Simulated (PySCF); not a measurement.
A PySCF script (with the pyscf-properties extension) for the NMR shieldings of `CC[C@@H](F)[C@H](C)[GeH2][C]#N`, C6H12FGeN, on a GFN2-xTB geometry:

```python
import basis_set_exchange as bse
import numpy as np
from pyscf import gto, dft
from pyscf.prop import nmr

atoms = """
C     2.874327    0.009925   -0.489330
C     1.650065   -0.512168    0.254122
C     0.391944    0.248535   -0.138210
F     0.068621   -0.057481   -1.465488
C    -0.857135   -0.043010    0.686118
C    -1.068142   -1.524631    0.973824
Ge   -2.388798    0.669701   -0.384538
C    -1.943348    2.443131   -0.956597
N    -1.653987    3.505723   -1.269751
H     3.055247    1.054446   -0.244691
H     3.754938   -0.566606   -0.217620
H     2.723944   -0.072331   -1.562958
H     1.509421   -1.569146    0.024193
H     1.791224   -0.405746    1.331441
H     0.586940    1.329700   -0.140786
H    -0.776025    0.501848    1.631003
H    -0.297102   -1.916645    1.634482
H    -1.058651   -2.092430    0.044922
H    -2.034758   -1.675401    1.454201
H    -3.637908    0.817511    0.445365
H    -2.699736   -0.127978   -1.610174
"""
names = dict.fromkeys(["C", "F", "Ge", "N", "H"], "pcSseg-1")
basis = {el: gto.basis.parse(bse.get_basis(n, elements=[el], fmt="nwchem")) for el, n in names.items()}
mol = gto.M(atom=atoms, basis=basis, charge=0, verbose=0)
mf = dft.RKS(mol, xc="PBE0")
mf.grids.level = 2
mf.grids.alignment = dft.numint.BLKSIZE   # the property module wants whole blocks of grid points
mf.conv_tol = 1e-9
mf.kernel()

calc = nmr.RKS(mf)   # GIAO
C = mf.mo_coeff
Co = C[:, mf.mo_occ > 0]
resp = mf.gen_response(singlet=True, hermi=2)
def vind(x):   # induced exchange potential for any number of trial vectors
    d = np.einsum("pi,xij,qj->xpq", C, 2 * x.reshape(-1, C.shape[1], Co.shape[1]), Co, optimize=True)
    return np.einsum("xpq,pi,qj->xij", resp(d - d.transpose(0, 2, 1)), C, Co, optimize=True).ravel()
mo1, _ = nmr.rhf.solve_mo1(calc, with_cphf=vind)
sigma = calc.kernel(mo1)
for i, s in enumerate(sigma):   # ppm
    w = np.linalg.eigvalsh((s + s.T) / 2)
    print("%2d %-2s iso %8.1f  s11 %8.1f  s22 %8.1f  s33 %8.1f" % (i, mol.atom_pure_symbol(i), w.mean(), *w))
```

**Question.** Give the expected output.

**Answer.** 
```
 0 C  iso    173.3  s11    159.5  s22    172.7  s33    187.6
 1 C  iso    156.7  s11    145.3  s22    155.6  s33    169.1
 2 C  iso     87.7  s11     56.9  s22     80.0  s33    126.2
 3 F  iso    374.1  s11    328.2  s22    374.3  s33    419.8
 4 C  iso    150.9  s11    131.8  s22    155.0  s33    166.0
 5 C  iso    176.0  s11    169.2  s22    172.4  s33    186.4
 6 Ge iso   1532.5  s11   1469.7  s22   1497.8  s33   1629.8
 7 C  iso     64.8  s11    -50.4  s22    -46.8  s33    291.4
 8 N  iso    -95.7  s11   -298.6  s22   -294.6  s33    306.1
 9 H  iso     30.6  s11     26.2  s22     28.7  s33     37.0
10 H  iso     30.4  s11     25.4  s22     27.6  s33     38.3
11 H  iso     30.1  s11     25.0  s22     29.6  s33     35.7
12 H  iso     29.9  s11     24.5  s22     31.7  s33     33.5
13 H  iso     30.4  s11     24.5  s22     31.0  s33     35.6
14 H  iso     26.8  s11     23.9  s22     27.5  s33     28.9
15 H  iso     29.9  s11     26.6  s22     28.0  s33     35.1
16 H  iso     30.3  s11     24.7  s22     28.8  s33     37.4
17 H  iso     30.5  s11     26.8  s22     28.7  s33     35.9
18 H  iso     30.7  s11     24.8  s22     29.5  s33     37.8
19 H  iso     27.6  s11     20.6  s22     22.6  s33     39.5
20 H  iso     27.4  s11     21.4  s22     22.7  s33     38.3
```

These numbers come from an equivalent density-fitted implementation of the same equations, which agrees with the script to about 0.01 ppm for H and up to a few tenths of a ppm for heavy atoms, so last digits may differ.

Relativistic effects, spin–orbit coupling among them, are left out; they matter for Ge and for the light atoms bonded to it.

Size and cost of the density-fitted run: 237 basis functions, 88 s wall time on 1 thread of an Arm Neoverse V1, shared host; peak memory 1 GiB.
